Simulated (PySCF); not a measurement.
PySCF job for B(H)2(Me)(PH3) (CH8BP), SMILES BC.P (of its parts, which are bonded in the computed structure), neutral, multiplicity 1, PBE/def2-TZVPD. Geometry optimised at B3LYP-D3(BJ)/def2-SVP.

```python
import numpy as np
from pyscf import gto, scf, dft, lo
from pyscf.data import radii
from pyscf.prop.polarizability import rks as pol

mol = gto.M(
    atom='''
    B     0.76914069    0.66104821   -0.00000000
    H     1.44946582    0.56400585   -1.01471004
    H     1.44946582    0.56400585    1.01471004
    C    -0.35343697    1.82372268    0.00000000
    H     0.15976121    2.80103353    0.00000000
    H    -1.00596890    1.81511527   -0.89091310
    H    -1.00596889    1.81511527    0.89091310
    P    -0.10659846   -1.11054991   -0.00000000
    H    -0.96051632   -1.45460070    1.07999052
    H    -0.96051633   -1.45460070   -1.07999051
    H     0.74817278   -2.23940283   -0.00000000
    ''',
    basis='def2-TZVPD',
    charge=0,
    spin=0,
    symmetry=True,
    max_memory=1600,
    verbose=4,
)
mf = dft.RKS(mol, xc='pbe').density_fit(auxbasis='def2-universal-jkfit')
mf.grids.level = 3
mf.conv_tol = 1e-10
mf.max_cycle = 100
mf.kernel()
mf.analyze()

# [left out here: the lines that compute and print the populations, bond orders and multipoles]
```

It prints:

```
PySCF version 2.14.0

[INPUT] verbose = 4
[INPUT] num. atoms = 11
[INPUT] num. electrons = 34
[INPUT] charge = 0
[INPUT] spin (= nelec alpha-beta = 2S) = 0
[INPUT] symmetry True subgroup None
[INPUT] Mole.unit = angstrom
[INPUT] Symbol           X                Y                Z      unit          X                Y                Z       unit  Magmom
[INPUT]  1 B      0.769140690000   0.661048210000   0.000000000000 AA    1.453465255359   1.249200072034   0.000000000000 Bohr   0.0
[INPUT]  2 H      1.449465820000   0.564005850000  -1.014710040000 AA    2.739093426718   1.065816589153  -1.917524071446 Bohr   0.0
[INPUT]  3 H      1.449465820000   0.564005850000   1.014710040000 AA    2.739093426718   1.065816589153   1.917524071446 Bohr   0.0
[INPUT]  4 C     -0.353436970000   1.823722680000   0.000000000000 AA   -0.667899075596   3.446336392358   0.000000000000 Bohr   0.0
[INPUT]  5 H      0.159761210000   2.801033530000   0.000000000000 AA    0.301904932229   5.293186237424   0.000000000000 Bohr   0.0
[INPUT]  6 H     -1.005968900000   1.815115270000  -0.890913100000 AA   -1.901005710830   3.430070744816  -1.683581759787 Bohr   0.0
[INPUT]  7 H     -1.005968890000   1.815115270000   0.890913100000 AA   -1.901005691933   3.430070744816   1.683581759787 Bohr   0.0
[INPUT]  8 P     -0.106598460000  -1.110549910000   0.000000000000 AA   -0.201441894700  -2.098635177560   0.000000000000 Bohr   0.0
[INPUT]  9 H     -0.960516320000  -1.454600700000   1.079990520000 AA   -1.815112782975  -2.748796943601   2.040886299927 Bohr   0.0
[INPUT] 10 H     -0.960516330000  -1.454600700000  -1.079990510000 AA   -1.815112801872  -2.748796943601  -2.040886281029 Bohr   0.0
[INPUT] 11 H      0.748172780000  -2.239402830000   0.000000000000 AA    1.413841648054  -4.231858031276   0.000000000000 Bohr   0.0

nuclear repulsion = 105.668089158742
point group symmetry = Cs
symmetry origin: [-4.44641445e-09  1.11160357e-09  5.55801797e-10]
symmetry axis x: [ 1.00000000e+00 -5.09493237e-10  1.54147563e-09]
symmetry axis y: [-5.09493237e-10 -1.00000000e+00  2.46630309e-10]
symmetry axis z: [-1.54147563e-09  2.46630299e-10  1.00000000e+00]
num. orbitals of irrep A' = 120
num. orbitals of irrep A" = 69
number of shells = 81
number of NR pGTOs = 261
number of NR cGTOs = 189
basis = def2-TZVPD
ecp = {}


[settings echo left out]
init E= -408.66783256114
HOMO (A') = -0.337985914315542  LUMO (A') = -0.048816770873554  gap/eV = 7.86869
cycle= 1 E= -408.749272611106  delta_E= -0.0814  |g|= 0.593  |ddm|= 2.57
HOMO (A') = -0.110673178203839  LUMO (A') = -0.0388549995410609  gap/eV = 1.95427
cycle= 2 E= -408.404820678523  delta_E= 0.344  |g|= 1.16  |ddm|= 1.92
HOMO (A") = -0.248804572060253  LUMO (A') = -0.0257345068381385  gap/eV = 6.07005
cycle= 3 E= -408.860141181666  delta_E= -0.455  |g|= 0.0685  |ddm|= 1.44
HOMO (A") = -0.252520054267861  LUMO (A') = -0.03436622267857  gap/eV = 5.93627
cycle= 4 E= -408.861114213575  delta_E= -0.000973  |g|= 0.0466  |ddm|= 0.131
HOMO (A") = -0.248309101567209  LUMO (A') = -0.0313887306680436  gap/eV = 5.90270
cycle= 5 E= -408.86179630653  delta_E= -0.000682  |g|= 0.013  |ddm|= 0.0594
HOMO (A") = -0.249488152510795  LUMO (A') = -0.0310858475678021  gap/eV = 5.94303
cycle= 6 E= -408.861844111662  delta_E= -4.78e-05  |g|= 0.0024  |ddm|= 0.0134
HOMO (A") = -0.249390690269956  LUMO (A') = -0.0311950327632946  gap/eV = 5.93741
cycle= 7 E= -408.861845698581  delta_E= -1.59e-06  |g|= 0.000591  |ddm|= 0.00295
HOMO (A") = -0.249431861384702  LUMO (A') = -0.0311822121706837  gap/eV = 5.93888
cycle= 8 E= -408.861845785515  delta_E= -8.69e-08  |g|= 0.000155  |ddm|= 0.000736
HOMO (A") = -0.249433586084163  LUMO (A') = -0.0311875472499798  gap/eV = 5.93878
cycle= 9 E= -408.861845792725  delta_E= -7.21e-09  |g|= 3.97e-05  |ddm|= 0.000189
HOMO (A") = -0.249434421726455  LUMO (A') = -0.0311867939809054  gap/eV = 5.93882
cycle= 10 E= -408.861845793304  delta_E= -5.8e-10  |g|= 6.74e-06  |ddm|= 4.76e-05
HOMO (A") = -0.249433848255998  LUMO (A') = -0.0311869847120694  gap/eV = 5.93880
cycle= 11 E= -408.86184579332  delta_E= -1.61e-11  |g|= 1.37e-06  |ddm|= 1.01e-05
HOMO (A") = -0.249433884772703  LUMO (A') = -0.0311867728601264  gap/eV = 5.93881
Extra cycle  E= -408.861845793321  delta_E= -2.27e-13  |g|= 1.24e-06  |ddm|= 3.89e-06
converged SCF energy = -408.861845793321
**** SCF Summaries ****
Total Energy =                        -408.861845793320583
Nuclear Repulsion Energy =             105.668089158741580
One-electron Energy =                 -770.726093130488948
Two-electron Energy =                  256.196158178426799
Two-electron Coulomb Energy =          291.598544731930076
DFT Exchange-Correlation Energy =      -35.402386553503270
HOMO-LUMO gap [eV] =                     5.938806410003258
Wave-function symmetry = A'
occupancy for each irrep:     A'   A"
                              13    4
**** MO energy ****
MO #1 (A' #1), energy= -76.3466492710563 occ= 2
MO #2 (A' #2), energy= -9.84067714787775 occ= 2
[...]
pop of  1 H 2px           0.00043
pop of  1 H 2py           0.00042
pop of  1 H 2pz           0.00030
pop of  1 H 3px           0.00037
pop of  1 H 3py           0.00106
pop of  1 H 3pz           0.00035
pop of  2 H 1s            0.98579
pop of  2 H 2s            0.00213
pop of  2 H 3s            0.00083
pop of  2 H 2px           0.00043
pop of  2 H 2py           0.00042
pop of  2 H 2pz           0.00030
pop of  2 H 3px           0.00037
pop of  2 H 3py           0.00106
pop of  2 H 3pz           0.00035
pop of  3 C 1s            1.99985
pop of  3 C 2s            1.03856
pop of  3 C 3s            0.00181
pop of  3 C 4s            0.00089
pop of  3 C 5s            0.00017
pop of  3 C 6s            0.00022
pop of  3 C 2px           1.12842
pop of  3 C 2py           1.14659
pop of  3 C 2pz           1.10526
pop of  3 C 3px           0.00078
pop of  3 C 3py           0.00126
pop of  3 C 3pz           0.00141
pop of  3 C 4px           0.00041
pop of  3 C 4py           0.00054
pop of  3 C 4pz           0.00024
pop of  3 C 3dxy          0.00032
pop of  3 C 3dyz          0.00000
pop of  3 C 3dz^2         0.00039
pop of  3 C 3dxz          0.00093
pop of  3 C 3dx2-y2       0.00033
pop of  3 C 4dxy          0.00043
pop of  3 C 4dyz          0.00011
pop of  3 C 4dz^2         0.00030
pop of  3 C 4dxz          0.00031
pop of  3 C 4dx2-y2       0.00033
pop of  3 C 5dxy          0.00022
pop of  3 C 5dyz          0.00019
pop of  3 C 5dz^2         0.00018
pop of  3 C 5dxz          0.00003
pop of  3 C 5dx2-y2       0.00013
pop of  3 C 4f-3          0.00005
pop of  3 C 4f-2          0.00002
pop of  3 C 4f-1          0.00004
pop of  3 C 4f+0          0.00002
pop of  3 C 4f+1          0.00118
pop of  3 C 4f+2          0.00002
pop of  3 C 4f+3          0.00053
pop of  4 H 1s            0.86724
pop of  4 H 2s            0.00306
pop of  4 H 3s            0.00215
pop of  4 H 2px           0.00017
pop of  4 H 2py           0.00042
pop of  4 H 2pz           0.00010
pop of  4 H 3px           0.00028
pop of  4 H 3py           0.00013
pop of  4 H 3pz           0.00041
pop of  5 H 1s            0.89277
pop of  5 H 2s            0.00292
pop of  5 H 3s            0.00203
pop of  5 H 2px           0.00019
pop of  5 H 2py           0.00030
pop of  5 H 2pz           0.00036
pop of  5 H 3px           0.00021
pop of  5 H 3py           0.00055
pop of  5 H 3pz           0.00026
pop of  6 H 1s            0.89277
pop of  6 H 2s            0.00292
pop of  6 H 3s            0.00203
pop of  6 H 2px           0.00019
pop of  6 H 2py           0.00030
pop of  6 H 2pz           0.00036
pop of  6 H 3px           0.00021
pop of  6 H 3py           0.00055
pop of  6 H 3pz           0.00026
pop of  7 P 1s            1.99996
pop of  7 P 2s            1.99664
pop of  7 P 3s            1.37169
pop of  7 P 4s            0.00405
pop of  7 P 5s            0.00049
pop of  7 P 6s            0.00016
pop of  7 P 2px           1.99976
pop of  7 P 2py           1.99979
pop of  7 P 2pz           1.99976
pop of  7 P 3px           1.00517
pop of  7 P 3py           1.14116
pop of  7 P 3pz           0.97753
pop of  7 P 4px           0.00661
pop of  7 P 4py           0.00438
pop of  7 P 4pz           0.00731
pop of  7 P 5px           0.00064
pop of  7 P 5py           0.00043
pop of  7 P 5pz           0.00078
pop of  7 P 6px           0.00011
pop of  7 P 6py           0.00015
pop of  7 P 6pz           0.00011
pop of  7 P 3dxy          0.00724
pop of  7 P 3dyz          0.00421
pop of  7 P 3dz^2         0.00309
pop of  7 P 3dxz          0.01009
pop of  7 P 3dx2-y2       0.00397
pop of  7 P 4dxy          0.00263
pop of  7 P 4dyz          0.00122
pop of  7 P 4dz^2         0.00108
pop of  7 P 4dxz          0.00268
pop of  7 P 4dx2-y2       0.00095
pop of  7 P 5dxy          0.00007
pop of  7 P 5dyz          0.00005
pop of  7 P 5dz^2         0.00008
pop of  7 P 5dxz          0.00013
pop of  7 P 5dx2-y2       0.00009
pop of  7 P 4f-3          0.00026
pop of  7 P 4f-2          0.00030
pop of  7 P 4f-1          0.00024
pop of  7 P 4f+0          0.00004
pop of  7 P 4f+1          0.00127
pop of  7 P 4f+2          0.00019
pop of  7 P 4f+3          0.00075
pop of  8 H 1s            0.96545
pop of  8 H 2s            0.00601
pop of  8 H 3s            0.00136
pop of  8 H 2px           0.00130
pop of  8 H 2py           0.00034
pop of  8 H 2pz           0.00240
pop of  8 H 3px           0.00090
pop of  8 H 3py           0.00081
pop of  8 H 3pz           0.00062
pop of  9 H 1s            0.96545
pop of  9 H 2s            0.00601
pop of  9 H 3s            0.00136
pop of  9 H 2px           0.00130
pop of  9 H 2py           0.00034
pop of  9 H 2pz           0.00240
pop of  9 H 3px           0.00090
pop of  9 H 3py           0.00081
pop of  9 H 3pz           0.00062
pop of  10 H 1s           0.95517
pop of  10 H 2s           0.00618
pop of  10 H 3s           0.00123
pop of  10 H 2px          0.00191
pop of  10 H 2py          0.00199
pop of  10 H 2pz          0.00007
pop of  10 H 3px          0.00056
pop of  10 H 3py          0.00093
pop of  10 H 3pz          0.00078
 [note: PySCF takes these on meta-Lowdin orbitals]
 ** Mulliken atomic charges  **
charge of    0B =     -0.42662
charge of    1H =      0.00833
charge of    2H =      0.00833
charge of    3C =     -0.43246
charge of    4H =      0.12605
charge of    5H =      0.10041
charge of    6H =      0.10041
charge of    7P =      0.44272
charge of    8H =      0.02082
charge of    9H =      0.02082
charge of   10H =      0.03118
Dipole moment(X, Y, Z, Debye): -1.63868, -3.12475, -0.00000
Mulliken charges [-0.2287 -0.0267 -0.0267 -0.6055  0.1689  0.2228  0.2228 -0.1063  0.1257
  0.1257  0.1281] spin [0. 0. 0. 0. 0. 0. 0. 0. 0. 0. 0.]
lowdin charges [-0.6968  0.0279  0.0279 -0.2099  0.045   0.0402  0.0402  0.877  -0.0496
 -0.0496 -0.0522] spin [0. 0. 0. 0. 0. 0. 0. 0. 0. 0. 0.]
meta_lowdin charges [-0.4266  0.0083  0.0083 -0.4325  0.126   0.1004  0.1004  0.4427  0.0208
  0.0208  0.0312] spin [0. 0. 0. 0. 0. 0. 0. 0. 0. 0. 0.]
IAO charges [-0.4338  0.0104  0.0104 -0.5474  0.1549  0.1292  0.1292  0.542  -0.0021
 -0.0021  0.0091] spin [0. 0. 0. 0. 0. 0. 0. 0. 0. 0. 0.]
bond order B1-H2: Mayer 0.910, Wiberg (Lowdin) 0.787
bond order B1-H3: Mayer 0.910, Wiberg (Lowdin) 0.787
bond order H2-H3: Mayer -0.002, Wiberg (Lowdin) 0.116
bond order B1-C4: Mayer 1.010, Wiberg (Lowdin) 1.304
bond order H2-C4: Mayer -0.005, Wiberg (Lowdin) 0.162
bond order H3-C4: Mayer -0.005, Wiberg (Lowdin) 0.162
bond order B1-H5: Mayer 0.035, Wiberg (Lowdin) 0.188
bond order C4-H5: Mayer 0.986, Wiberg (Lowdin) 0.895
bond order B1-H6: Mayer 0.050, Wiberg (Lowdin) 0.180
bond order C4-H6: Mayer 0.927, Wiberg (Lowdin) 0.906
bond order H5-H6: Mayer 0.030, Wiberg (Lowdin) 0.123
bond order B1-H7: Mayer 0.050, Wiberg (Lowdin) 0.180
bond order C4-H7: Mayer 0.927, Wiberg (Lowdin) 0.906
bond order H5-H7: Mayer 0.030, Wiberg (Lowdin) 0.123
bond order H6-H7: Mayer 0.025, Wiberg (Lowdin) 0.121
bond order B1-P8: Mayer 0.769, Wiberg (Lowdin) 1.157
bond order H2-P8: Mayer 0.059, Wiberg (Lowdin) 0.193
bond order H3-P8: Mayer 0.059, Wiberg (Lowdin) 0.193
bond order C4-P8: Mayer 0.042, Wiberg (Lowdin) 0.261
bond order B1-H9: Mayer 0.023, Wiberg (Lowdin) 0.136
bond order P8-H9: Mayer 0.903, Wiberg (Lowdin) 0.973
bond order B1-H10: Mayer 0.023, Wiberg (Lowdin) 0.136
bond order P8-H10: Mayer 0.903, Wiberg (Lowdin) 0.973
bond order H9-H10: Mayer 0.009, Wiberg (Lowdin) 0.120
bond order B1-H11: Mayer 0.002, Wiberg (Lowdin) 0.136
bond order P8-H11: Mayer 0.933, Wiberg (Lowdin) 0.974
bond order H9-H11: Mayer 0.013, Wiberg (Lowdin) 0.121
bond order H10-H11: Mayer 0.013, Wiberg (Lowdin) 0.121
dipole / D [-1.6387 -3.1247 -0.    ] traceless quadrupole (Buckingham) / D A [[-2.602  -0.44    0.    ]
 [-0.44    2.4492 -0.    ]
 [ 0.     -0.      0.1528]]
ESP charges [ 0.433  -0.2099 -0.2099 -0.6108  0.1257  0.1139  0.1139  0.0903  0.0524
  0.0524  0.049 ]
Isotropic polarizability 64.2555767181
Polarizability anisotropy 20.870959721
 [note: PySCF takes this from the diagonal elements only (60.01, 77.85, 54.90 bohr^3); it leaves out the xy element of 3.84 bohr^3, so the rotation-invariant anisotropy is larger]
```

Self-consistency was reached.

Cost: around 60 core-seconds (rough).
